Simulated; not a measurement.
Reactions of `[SiH3][TeH]`.

Computed with an electronic-structure code on PBE0-D4/def2-TZVP structures; ΔE is electronic, products minus reactants. CCSD(T)/CBS is the MP2 limit (def2-TZVPP, def2-QZVPP) plus CCSD(T) − MP2 in def2-TZVPP, frozen cores. This one scheme is used for every species, atoms too. No spin–orbit coupling; open shells (•) take unrestricted orbitals. Spin–orbit coupling would lower the free atoms: a little for Cl. def2 core potentials past Kr. For As, Te outer-core shells are correlated without core-valence functions, so the limit isn't a true one: a few kJ/mol of doubt a bond, and 10 to 20 or more in all where bonds break to atoms. Scalar relativity is left out up to krypton. One conformer a species, not always the lowest.

(1) Order these by ΔE at CCSD(T)/CBS, lowest first. (Estimate.)
A. `[SiH3][TeH]` + `C[AsH][SiH3]` → `[SiH3]C[AsH][SiH3]` + H₂Te
B. `[SiH3][TeH]` + Cl• → `[SiH3][Te]`• + HCl
C. `[SiH3][TeH]` + `F[SiH3]` → `F[SiH2][TeH]` + SiH₄
D. `[SiH3][TeH]` + `CCB(O)O` → `CCB(O)O[SiH3]` + H₂Te

Largest T1 diagnostic: 0.012, for `CCB(O)O[SiH3]`.

Results:

(1) B (-1.38 eV), D (-0.28 eV), C (-0.04 eV), A (+0.61 eV).

Wall-clock times of runs on species here: PBE0-D4/def2-TZVP vibrational analysis (9 runs), 1.5 s to 4.5 min each. They ran on 2 to 4 threads of various AMD EPYC, Arm Neoverse and Intel Xeon processors (where recorded). Some shared hosts; development build.
